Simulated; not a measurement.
Reactions of BrClH₄Si₂ (`[SiH3][SiH](Cl)Br`).

Program: an electronic-structure code. Geometries: PBE0-D4/def2-TZVP. ΔE: electronic, gas phase. CCSD(T)/CBS is the MP2 limit (def2-TZVPP, def2-QZVPP) plus CCSD(T) − MP2 in def2-TZVPP, frozen cores. This one scheme is used for every species. Double bonds are as drawn, so ΔE can hold a change between cis and trans. Functionals use def2-TZVPP. For Br outer-core shells are correlated without core-valence functions, which leaves a few kJ/mol of doubt a bond. Scalar relativity is left out up to krypton. Each species was taken in one conformer, which may not be the lowest.

```tsv
reaction	ωB97X-V (kJ/mol)	CCSD/CBS(def2) (kJ/mol)
`[SiH3][SiH](Cl)Br` + NH₃ → `N[SiH](Cl)Br` + SiH₄	-65	-66
`[SiH3][SiH](Cl)Br` + NH₃ → `N[SiH]([SiH3])Cl` + HBr	34	37
`[SiH3][SiH](Cl)Br` + HBr → `Cl[SiH](Br)Br` + SiH₄	-87	-91
`[SiH3][SiH](Cl)Br` + `C/N=C\N` → `C/N=C/N[SiH3]` + `Cl[SiH2]Br`	-58	-62
`[SiH3][SiH](Cl)Br` → `Cl[SiH2]Br` + `[SiH2]`	250	233
`[SiH3][SiH](Cl)Br` + NH₃ → `N[SiH]([SiH3])Br` + HCl	36	37
`[SiH3][SiH](Cl)Br` → `Cl[Si]Br` + SiH₄	156	145
`[SiH3][SiH](Cl)Br` + `NC(=O)S` → `O=C(S)N[SiH3]` + `Cl[SiH2]Br`	-47	-53
```

Problem. Give the CCSD(T)/CBS values in the same order. (An estimate is asked.)

Solution. The program gave: -64, 38, -90, -60, 239, 38, 145, -52 kJ/mol.

Largest T1 diagnostic: 0.015, for `NC(=O)S`.

Wall times of runs on species here (2 to 13 atoms): PBE0-D4/def2-TZVPP single point (16 runs), 0.2 to 5.5 s each; PBE0-D4/def2-TZVP vibrational analysis (14 runs), 0.9 s to 3.4 min each. They ran on 2 to 4 threads of various AMD EPYC, Arm Neoverse and Intel Xeon processors (where recorded). Some hosts were shared, so the times are rough. The program was a development build.
